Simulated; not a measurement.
Reactions of CH$_{8}$OSSi$_{2}$ (`C[SiH](S)O[SiH3]`).

Gas-phase electronic energies from the program, PBE0-D4/def2-TZVP geometries. CBS: MP2 limit from def2 TZ/QZ plus the TZ coupled-cluster correction, frozen cores. This one scheme is used for every species, atoms too. Functionals use def2-TZVPP. Open shells (•) are unrestricted, without spin–orbit coupling. Spin–orbit coupling would lower the free atoms: a little for C, O, S, Si. Each species was taken in one conformer, which may not be the lowest.

| reaction | CCSD(T)/CBS(def2) (eV) |
| --- | --- |
| `C[SiH](S)O[SiH3]` + `C=C` → `C=C[SiH](C)O[SiH3]` + H₂S | 0.66 |
| `C[SiH](S)O[SiH3]` → `O[SiH3]` + `C[Si]S` | 3.03 |
| `C[SiH](S)O[SiH3]` + `OC[SiH2]Cl` → `[SiH3]OC[SiH2]Cl` + `C[SiH](O)S` | 0.17 |
| `C[SiH](S)O[SiH3]` → C• + 8 H• + O• + S• + 2 Si• | 47.40 |
| `C[SiH](S)O[SiH3]` + `FC1NCO1` → `FC1OCN1[SiH3]` + `C[SiH](O)S` | 0.57 |
| `C[SiH](S)O[SiH3]` + H–F → `C[SiH](F)S` + `O[SiH3]` | ? |
| `C[SiH](S)O[SiH3]` + H₂S → `C[SiH](S)S` + `O[SiH3]` | ? |

**Question.** Fill in the missing values. (Best estimate.)

**Answer.** The program gave: `C[SiH](S)O[SiH3]` + H–F → `C[SiH](F)S` + `O[SiH3]`: -0.18 eV; `C[SiH](S)O[SiH3]` + H₂S → `C[SiH](S)S` + `O[SiH3]`: +0.60 eV.

Largest T1 diagnostic: 0.014, for `C[Si]S`.

Wall times of runs on species here: PBE0-D4/def2-TZVP vibrational analysis (11 runs), 1.2 s to 7.6 min each. They ran on 2 to 3 threads of various AMD EPYC and Arm Neoverse processors (where recorded), plus one NVIDIA H100 GPU for one of the runs. Some shared hosts and GPUs; development build.
